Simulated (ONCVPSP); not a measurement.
# PBE ONCV dataset for Hf (Z = 72), scalar-relativistic all-electron reference.

```
Element                 : hafnium
Generator               : ONCVPSP 4.0.1
Type                    : optimised norm-conserving Vanderbilt (ONCV)
Functional              : PBE
Relativity              : scalar-relativistic
Frozen core             : [Xe] 4f14
Valence charge          : 4
Reference configuration : 5d2 6s2
Partial waves           : 6s: rc 2.35 bohr, ncon 3, nbas 6, qcut 2.3 1/bohr, 2 projectors, debl 4 Ha; p scattering state at 0.22 Ha: rc 2.70 bohr, ncon 4, nbas 8, qcut 3.3 1/bohr, 2 projectors, debl 0.9 Ha; 5d: rc 2.35 bohr, ncon 4, nbas 8, qcut 6.5 1/bohr, local; f scattering state at 0.03 Ha: rc 3.10 bohr, ncon 4, nbas 7, qcut 3.3 1/bohr, 1 projector
Local potential         : the d channel
Core correction         : Teter function, fcfact 4, rcfact 1.25
```

In the p channel the program set the typed energies aside and used 0.050, 0.950 Ha.

All-electron outer shells of the reference configuration (PBE, scalar-relativistic, ld1.x):

```tsv
shell	level (eV)	outermost node (bohr)	outermost maximum (bohr)
4f	-16.83	–	0.45
6s	-5.11	1.37	2.89
5d	-2.69	0.67	1.69
```

Calculated quality:

- Cutoffs needed: 12 Ha and 15 Ha (the cutoffs (Ha) at which the residual kinetic energy of the hardest occupied pseudo-wave falls to 1 and 0.1 mHa per electron)
- Ghost test: ghosts flagged at negative energy: p at -39.1 eV; GHOST(+) flagged for s at 35.6 eV, p at 58.3 eV; a true bound ghost makes a file unfit for plane-wave use
- Configuration tests: 1 of 4 tests not solved or not reliable
- rms error of d²Exc/dni dnj: 10.96 mHa without and 4.60 mHa with the model core

Generation and tests took about 5.8 s on one core of a shared server CPU.
